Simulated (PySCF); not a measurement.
**How methods differ on the fine-structure interval of Pa⁶⁰⁺**

Pa⁶⁰⁺ [Ar] 3d10 4s2 4p1 [4p1/2^1, M_J = 1/2] → Pa⁶⁰⁺ [Ar] 3d10 4s2 4p1 [4p3/2^1, M_J = 3/2], as a difference of total energies. Calculation: PySCF 2.14, in an even-tempered Gaussian basis (16 s from 11 bohr⁻², ratio 2.8; 13 p from 14 bohr⁻², ratio 2.8; 8 d from 24 bohr⁻², ratio 2.8; 4 f from 56 bohr⁻², ratio 3); the two-component X2C-1e Hamiltonian. Correlated levels: [Ne] frozen; the 72 highest virtual spinors dropped. "Screened" scales the spin-orbit matrix elements by Boettger's factors to mimic the two-electron term; Breit and QED terms are absent.

```csv
method,fine-structure interval (cm⁻¹)
GHF (screened spin-orbit),2385400
GMP2 (screened spin-orbit),2381500
GHF (bare spin-orbit),2449100
```
